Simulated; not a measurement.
Reactions of `[NH2][AlH][OH]`.

Isolated molecules relaxed with PBE0-D4/def2-TZVP; ΔE leaves out vibrations. CBS: MP2 limit from def2 TZ/QZ plus the TZ coupled-cluster correction, frozen cores. Small cases extrapolate CCSD(T) itself. Open shells (•) are unrestricted, without spin–orbit coupling. Spin–orbit coupling would lower the free atoms: a little for Cl, F. Elements past krypton have def2 core potentials. For Br, Sb outer-core shells are correlated without core-valence functions, so the limit isn't a true one: a few kJ/mol of doubt a bond, and 10 to 20 or more in all where bonds break to atoms. Scalar relativity is left out up to krypton. Each species was taken in one conformer, which may not be the lowest. Close contacts that the SMILES don't draw, and that count in the energies: Cl···Al 2.70 Å in `[NH2][AlH][CH2]Cl`.

| reaction | CCSD(T)/CBS(def2) (kJ/mol) |
| --- | --- |
| `[NH2][AlH][OH]` + `BCB(C)C` → `B[CH2][AlH][OH]` + `CB(C)N` | -56 |
| `[NH2][AlH][OH]` + Cl• → `[NH2][Al][OH]`• + HCl | ? |
| `[NH2][AlH][OH]` + H₂ → `[NH2][AlH2]` + H₂O | 118 |
| `[NH2][AlH][OH]` + `C#C` → `C#[C][AlH][NH2]` + H₂O | ? |
| `[NH2][AlH][OH]` + `C[CH2][SbH][OH]` → `C[CH2][Al]([NH2])[OH]` + `[OH][SbH2]` | 3 |
| `[NH2][AlH][OH]` + `C=C[SiH](Cl)Br` → `C=[CH][AlH][NH2]` + `O[SiH](Cl)Br` | 37 |
| `[NH2][AlH][OH]` + F• → `[NH2][Al][OH]`• + H–F | -216 |
| `[NH2][AlH][OH]` + H₂S → `[OH][AlH][SH]` + NH₃ | -23 |
| `[NH2][AlH][OH]` + `CCl` → `[NH2][AlH][CH2]Cl` + H₂O | 137 |
| `[NH2][AlH][OH]` + HCl → `[OH][AlH][Cl]` + NH₃ | ? |

(1) Fill in the missing values. (An estimate is asked.)

Largest T1 diagnostic: 0.015, for `[NH2][Al][OH]`•.

Extrapolated directly: `[NH2][AlH][OH]` + H₂ → `[NH2][AlH2]` + H₂O; `[NH2][AlH][OH]` + HCl → `[OH][AlH][Cl]` + NH₃.

## Answers

(1) The program gave: `[NH2][AlH][OH]` + Cl• → `[NH2][Al][OH]`• + HCl: -70.4 kJ/mol; `[NH2][AlH][OH]` + `C#C` → `C#[C][AlH][NH2]` + H₂O: +68.3 kJ/mol; `[NH2][AlH][OH]` + HCl → `[OH][AlH][Cl]` + NH₃: -78.7 kJ/mol.

Wall times of runs on species here (2 to 15 atoms): PBE0-D4/def2-TZVP relaxation (24 runs), 0.15 s to 1.7 min each; PBE0-D4/def2-TZVP vibrational analysis (22 runs), 0.15 s to 3.2 min each. They ran on 2 to 4 threads of various AMD EPYC and Arm Neoverse processors (where recorded). Some hosts were shared, and the program was a development build.
